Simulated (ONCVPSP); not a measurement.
# Logarithmic derivatives: curium (Cm), ONCV

| Property | Result |
| --- | --- |
| Element | curium |
| Generator | ONCVPSP 4.0.1 |
| Type | optimised norm-conserving Vanderbilt (ONCV) |
| Functional | PBEsol |
| Relativity | scalar-relativistic |
| Frozen core | [Xe] 4f14 5d10 |
| Valence charge | 18 |
| Reference configuration | 5f7 6s2 6p6 6d1 7s2 |
| Partial waves | 6s+7s: rc 2.50 bohr, ncon 4, nbas 7, qcut 4 1/bohr, 2 projectors; 6p: rc 2.85 bohr, ncon 4, nbas 7, qcut 6 1/bohr, 1 projector; 6d: rc 3.10 bohr, ncon 3, nbas 8, qcut 4.8 1/bohr, 2 projectors, debl 2.7 Ha; 5f: rc 1.55 bohr, ncon 4, nbas 9, qcut 13.3 1/bohr, 2 projectors, debl 1.2 Ha |
| Local potential | polynomial inside 1.00 bohr (lpopt 5, dvloc0 0 Ha) |
| Core correction | Teter function, fcfact 5.75, rcfact 1.75 |

The phase is arctan(r·R′/R) of the radial function R(r), unwrapped; energies in Ha, scanned from -4 to 5 Ha. A pole is an energy at which the radial function vanishes at the test radius. The pseudo phase is shifted by a multiple of π to meet the all-electron one at the reference energy, and phase errors are pseudo minus all-electron; the curves can meet again beyond the range given. Levels narrower than the energy grid can be missing from the lists of poles.

```tsv
channel	radius (bohr)	reference energy (Ha)	poles, all-electron	poles, pseudo	unbroken range about the reference energy with phases within 0.05 rad	phase error 1 Ha above the reference energy (rad)
s	2.53	-0.17	-1.99, 2.22	-1.99, 2.02, 4.01	below 2.4	-0.004
p	2.89	-0.95	-0.84, 2.23	-0.84, 1.75, 4.87	below 0.0	-0.064
d	3.14	-0.07	0.30, 2.89	0.30, 1.38, 2.89	below 1.1	-0.014
f	1.57	-0.25	0.62	0.62	below 3.3	-0.000
```

Note: ghosts flagged at negative energy: s at -285.2 eV, p at -179.8 eV; GHOST(+) flagged for d at 37.5 eV. A true bound ghost makes a file unfit for plane-wave use.

Phases in the p channel:

| E (Ha) | all-electron | pseudo |
| --- | --- | --- |
| -3.98 | 1.422 | 1.422 |
| -3.50 | 1.408 | 1.408 |
| -3.02 | 1.390 | 1.390 |
| -2.54 | 1.365 | 1.365 |
| -2.06 | 1.324 | 1.323 |
| -1.58 | 1.232 | 1.230 |
| -1.10 | 0.018 | 0.009 |
| -0.62 | -1.745 | -1.749 |
| -0.14 | -2.004 | -2.029 |
| 0.34 | -2.888 | -3.173 |
| 0.82 | -4.249 | -4.372 |
| 1.30 | -4.539 | -4.607 |
| 1.78 | -4.648 | -4.718 |
| 2.26 | -4.716 | -4.828 |
| 2.74 | -4.776 | -5.127 |
| 3.22 | -4.854 | -7.314 |
| 3.70 | -5.028 | -7.694 |
| 4.18 | -6.187 | -7.786 |
| 4.66 | -7.513 | -7.836 |

The ONCVPSP run behind this took 8.2 s of wall time on one thread (processor not recorded).
